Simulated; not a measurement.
The numbers below are computed, except where a source is named.
Cm+, configuration [Rn] 5f9 (not the ground configuration).

Code: a radial shooting solver on a logarithmic mesh with Libxc functionals. Model: scalar-relativistic Kohn-Sham, r2SCAN, spin-polarised, spherical densities, finite nucleus; open shells are filled with parallel spins first (spin-orbit coupling, left out, can overturn this in heavy ions); meta-GGA in the generalised Kohn-Sham scheme; Fermi nuclear charge, rms radius 5.8153 fm.

Energy parts (hartree):
part                       energy
total                 -31202.9072
kinetic                37340.3331
electron-nucleus      -79576.7118
Hartree                11544.0176
exchange-correlation    -510.5461

Orbitals (lengths in bohr, moments of r in powers of bohr; r(max) is where P^2 peaks):
1s up: occ. 1; eigenvalue (hartree) -4734.779; r(max) 0.007508; <1/r> 132.6
1s down: occ. 1; eigenvalue (hartree) -4734.779; r(max) 0.007508; <1/r> 132.6
2s up: occ. 1; eigenvalue (hartree) -901.4319; r(max) 0.04517; <1/r> 31.31
2s down: occ. 1; eigenvalue (hartree) -901.4321; r(max) 0.04517; <1/r> 31.31
2p up: occ. 3; eigenvalue (hartree) -737.5163; r(max) 0.03908; <1/r> 25.52
2p down: occ. 3; eigenvalue (hartree) -737.5163; r(max) 0.03908; <1/r> 25.52
3s up: occ. 1; eigenvalue (hartree) -231.2933; r(max) 0.1282; <1/r> 11.51
3s down: occ. 1; eigenvalue (hartree) -231.2647; r(max) 0.1282; <1/r> 11.51
3p up: occ. 3; eigenvalue (hartree) -186.1025; r(max) 0.1320; <1/r> 9.888
3p down: occ. 3; eigenvalue (hartree) -186.0724; r(max) 0.1320; <1/r> 9.889
3d up: occ. 5; eigenvalue (hartree) -149.2581; r(max) 0.1083; <1/r> 9.116
3d down: occ. 5; eigenvalue (hartree) -149.2353; r(max) 0.1082; <1/r> 9.116
4s up: occ. 1; eigenvalue (hartree) -60.70791; r(max) 0.2848; <1/r> 5.030
4s down: occ. 1; eigenvalue (hartree) -60.69473; r(max) 0.2849; <1/r> 5.028
4p up: occ. 3; eigenvalue (hartree) -45.92137; r(max) 0.3062; <1/r> 4.383
4p down: occ. 3; eigenvalue (hartree) -45.91321; r(max) 0.3063; <1/r> 4.381
4d up: occ. 5; eigenvalue (hartree) -31.83212; r(max) 0.3090; <1/r> 3.955
4d down: occ. 5; eigenvalue (hartree) -31.82183; r(max) 0.3090; <1/r> 3.954
4f up: occ. 7; eigenvalue (hartree) -17.25542; r(max) 0.2668; <1/r> 3.612
4f down: occ. 7; eigenvalue (hartree) -17.23228; r(max) 0.2669; <1/r> 3.611
5s up: occ. 1; eigenvalue (hartree) -13.78288; r(max) 0.5873; <1/r> 2.283
5s down: occ. 1; eigenvalue (hartree) -13.70310; r(max) 0.5861; <1/r> 2.293
5p up: occ. 3; eigenvalue (hartree) -9.15649; r(max) 0.6538; <1/r> 1.960
5p down: occ. 3; eigenvalue (hartree) -9.04383; r(max) 0.6521; <1/r> 1.970
5d up: occ. 5; eigenvalue (hartree) -4.45610; r(max) 0.7329; <1/r> 1.639
5d down: occ. 5; eigenvalue (hartree) -4.31717; r(max) 0.7305; <1/r> 1.647
5f up: occ. 7; eigenvalue (hartree) -0.23470; r(max) 0.9301; <1/r> 1.033
5f down: occ. 2; eigenvalue (hartree) -0.11017; r(max) 0.9328; <1/r> 0.9657
6s up: occ. 1; eigenvalue (hartree) -2.10324; r(max) 1.245; <1/r> 0.9667
6s down: occ. 1; eigenvalue (hartree) -1.98628; r(max) 1.252; <1/r> 0.9509
6p up: occ. 3; eigenvalue (hartree) -1.02630; r(max) 1.509; <1/r> 0.7477
6p down: occ. 3; eigenvalue (hartree) -0.94916; r(max) 1.526; <1/r> 0.7288

The highest occupied level is 5f down at -2.998 eV. Summed over all electrons, <r^2> = 63.92 bohr^2, which gives a Langevin (diamagnetic) susceptibility term of -50.6 x 10^-6 cm^3/mol. The density falls to 0.001 e/bohr^3 at r = 3.95 bohr.

Timing: the calculation behind this took 0.46 s of wall time on one thread (processor not recorded).
